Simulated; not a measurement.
`C[SiH2]N` + `CBS` → `CBS[SiH2]C` + NH₃  (ligand exchange at the Si–N bond)

Computed with an electronic-structure code on PBE0-D4/def2-TZVP structures; ΔE is electronic, products minus reactants. CBS: MP2 limit from def2 TZ/QZ plus the TZ coupled-cluster correction, frozen cores. This one scheme is used for every species. Each species was taken in one conformer, which may not be the lowest.

`C[SiH2]N`:

Z-matrix (Å, degrees):
```
C
Si 1 1.871
H 1 1.093 2 111.2
H 1 1.094 2 110.5 3 119.8
H 1 1.093 2 111.2 3 -120.4
N 2 1.720 1 116.4 3 60.2
H 2 1.489 1 108.4 3 -179.4
H 2 1.489 1 108.4 3 -60.3
H 6 1.007 2 120.7 1 73.7
H 6 1.007 2 120.7 1 -73.5
```

`CBS`:

```xyz
8

C     0.628    0.821   -0.381
B    -0.074   -0.368    0.341
S    -1.633   -0.977   -0.271
H     1.631    0.516   -0.700
H     0.788    1.639    0.331
H     0.096    1.217   -1.248
H     0.405   -0.891    1.303
H    -1.840   -1.955    0.626
```

`CBS[SiH2]C`:

```xyz
14

C    -0.437    0.236    2.801
B    -0.202   -0.153    1.311
S     1.388    0.118    0.533
Si    0.954   -0.610   -1.448
C    -0.238    0.513   -2.337
H     0.422    0.687    3.300
H    -0.743   -0.653    3.365
H    -1.286    0.927    2.871
H    -1.084   -0.646    0.664
H     0.411   -1.989   -1.346
H     2.263   -0.656   -2.151
H    -1.188    0.562   -1.803
H    -0.430    0.140   -3.347
H     0.169    1.523   -2.413
```

NH₃:

```xyz
4

N    -0.073   -0.254    0.098
H    -0.740    0.458    0.368
H     0.832    0.037    0.447
H    -0.019   -0.242   -0.913
```

| species | MP2/def2-QZVPP energy (Eh) |
| --- | --- |
| `C[SiH2]N` | -385.99305 |
| `CBS` | -463.57052 |
| `CBS[SiH2]C` | -793.09374 |
| NH₃ | -56.47584 |

(1) Work out ΔE.

Largest T1 diagnostic among the species: 0.013.

Results:

(1) ΔE = (-793.09374) + (-56.47584) − (-385.99305) − (-463.57052) = -0.00601 Eh = -3.8 kcal/mol. CCSD(T)/CBS gives -3.2 kcal/mol.

At CCSD(T), def2-SVP lies +1.3 kcal/mol from the extrapolated value and def2-TZVPP +0.6 kcal/mol. The D4 term adds −1.9 kcal/mol with B3LYP and −1.1 kcal/mol with PBE0; it sums over pairs of atoms, weighted by their polarisabilities, and B3LYP, whose exchange is more repulsive, gets the larger term. In def2-TZVPP, CCSD(T) changes the Hartree–Fock value by −3.6 kcal/mol (the triples alone add −0.8 kcal/mol) and MP2 changes it by −4.5 kcal/mol.

B3LYP here is the variant with VWN-RPA as its local correlation; programs differ in this.

Wall-clock times of runs on species here (4 to 14 atoms): CCSD(T)/def2-SVP single point (4 runs), 0.51 to 9.5 s each on 2 to 4 threads; PBE0-D4/def2-TZVPP single point (4 runs), 0.46 to 3.8 s each on 2 to 4 threads; CCSD(T)/def2-QZVPP single point, 10 s on 2 threads; MP2/def2-QZVPP single point (3 runs), 12 to 28 s each on 2 to 4 threads; CCSD(T)/def2-TZVPP single point (4 runs), 1.6 s to 12 min each on 2 to 4 threads; PBE0-D4/def2-TZVP vibrational analysis (4 runs), 7.5 s to 4.5 min each on 2 to 4 threads. They ran on AMD EPYC 7R13 or Arm Neoverse V2 (where recorded). Some hosts were shared with other jobs. The program was a development build.
